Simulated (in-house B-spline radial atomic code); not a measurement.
**Ionising Am⁵⁺ with different functionals**

Computed with an all-electron radial atomic-structure program (B-spline basis): four-component Dirac-Coulomb Hamiltonian, Fermi nucleus of rms radius 5.9048 fm, spin-restricted, spherical fractional occupations for the functionals. The ionisation energy is the difference of two self-consistent energies, [Rn] 5f4 → [Rn] 5f3, without Breit or QED terms; ε is the level of the shell that loses the electron (mean over j). The electron is taken from both j subshells in proportion to 2j + 1, so the result is a j average, not the step between ground levels.

Hybrids are left out here: with spherical fractional occupations of an open shell their exact exchange keeps a self-interaction that integer-occupation calculations don't have.

| method | rung | ΔSCF (eV) | -ε(5f) (eV) |
| --- | --- | --- | --- |
| LDA VWN5 | LDA | 69.60 | 60.96 |
| relativistic LDA | LDA | 69.81 | 61.16 |
| LDA PW92 | LDA | 69.59 | 60.95 |
| LDA exchange-only | LDA | 67.73 | 59.11 |
| PBE | GGA | 69.33 | 60.69 |
| PBEsol | GGA | 69.38 | 60.73 |
| BLYP | GGA | 69.05 | 60.42 |
| RPBE | GGA | 69.29 | 60.64 |
| PW91 | GGA | 69.40 | 60.76 |
| BP86 | GGA | 69.42 | 60.78 |
| AM05 | GGA | 69.42 | 60.77 |
| OLYP | GGA | 69.82 | 61.13 |

**Question.** How do they compare with the NIST value?

**Answer.** NIST lists 68 eV ± 2 (tabulated theory, ground level to ground level). Errors run from -0.17 to +1.92 eV; all lie within about twice that uncertainty, so the table can't rank the methods.

Timing: 12 timed runs behind this took 2.6 to 3 s of wall time each (median 2.6 s), on one thread (processor not recorded).
